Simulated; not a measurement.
Reactions of `[SiH3]B1OCO1`.

Computed with an electronic-structure code on PBE0-D4/def2-TZVP structures; ΔE is electronic, products minus reactants. CCSD(T)/CBS is the MP2 limit (def2-TZVPP, def2-QZVPP) plus CCSD(T) − MP2 in def2-TZVPP, frozen cores. This one scheme is used for every species. Functionals use def2-TZVPP. Elements past krypton have def2 core potentials. For Sn, Te outer-core shells are correlated without core-valence functions, which leaves a few kJ/mol of doubt a bond. One conformer a species, not always the lowest.

| reaction | r2SCAN-D4 (eV) | PBE0-D4 (eV) | CCSD(T)/CBS(def2) (eV) |
| --- | --- | --- | --- |
| `[SiH3]B1OCO1` + H₂ → `B1OCO1` + SiH₄ | -0.34 | -0.34 | -0.39 |
| `[SiH3]B1OCO1` + `C=NCO` → `C=NCO[SiH3]` + `B1OCO1` | -1.09 | -0.98 | -1.11 |
| `[SiH3]B1OCO1` + H–F → `FB1OCO1` + SiH₄ | -1.63 | -1.51 | -1.52 |
| `[SiH3]B1OCO1` + `CC[TeH]` → `CC[Te][SiH3]` + `B1OCO1` | -0.77 | -0.77 | -0.81 |
| `[SiH3]B1OCO1` + `OCN[SiH3]` → `OC([SiH3])N[SiH3]` + `B1OCO1` | 0.09 | 0.12 | 0.06 |
| `[SiH3]B1OCO1` + NH₃ → `NB1OCO1` + SiH₄ | -1.19 | -1.15 | -1.14 |
| `[SiH3]B1OCO1` → `B1OCO1` + `[SiH2]` | 2.50 | 2.44 | 2.26 |
| `[SiH3]B1OCO1` + `OBOCF` → `FCOBO[SiH3]` + `B1OCO1` | -1.01 | -0.91 | -1.08 |
| `[SiH3]B1OCO1` + `CN[SiH3]` → `CN([SiH3])[SiH3]` + `B1OCO1` | -0.68 | -0.63 | -0.75 |
| `[SiH3]B1OCO1` + `[NH2][Sn][OH]` → `[NH2][Sn][O][SiH3]` + `B1OCO1` | -1.26 | -1.18 | -1.33 |

Largest T1 diagnostic: 0.017, for `[NH2][Sn][OH]`.

Wall times of runs on species here (2 to 13 atoms): CCSD(T)/def2-QZVPP single point (5 runs), 0.15 to 12 s each on 2 threads; PBE0-D4/def2-TZVP vibrational analysis (18 runs), 0.15 s to 5.2 min each on 2 to 4 threads. They ran on various AMD EPYC, Arm Neoverse and Intel Xeon processors (where recorded). Some hosts were shared with other jobs. The program was a development build.
